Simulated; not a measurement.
Ga+, 30 electrons, occupied as [Ar] 3d10 4s2. Calculated with a radial shooting solver on a logarithmic mesh with Libxc functionals: scalar-relativistic Kohn-Sham, BLYP, spin-polarised, spherical densities, finite nucleus; Fermi nuclear charge, rms radius 3.9973 fm.

Unscreened Slater integrals over Kohn-Sham orbitals (eV). They are taken over the spin-up orbitals.

integral     value
F0(4s,4s)   11.084
F0(4s,3d)   14.139
G2(4s,3d)   1.4799
F0(4s,3p)   14.371
G1(4s,3p)  0.80852
F0(3d,3d)   31.436
F2(3d,3d)   14.419
F4(3d,3d)   8.9474
F0(3d,3p)   33.558
F2(3d,3p)   15.749
G1(3d,3p)   19.390
G3(3d,3p)   11.774
F0(3p,3p)   36.232
F2(3p,3p)   18.067

Timing: the calculation behind this took 0.23 s (wall time) on one thread (processor not recorded).
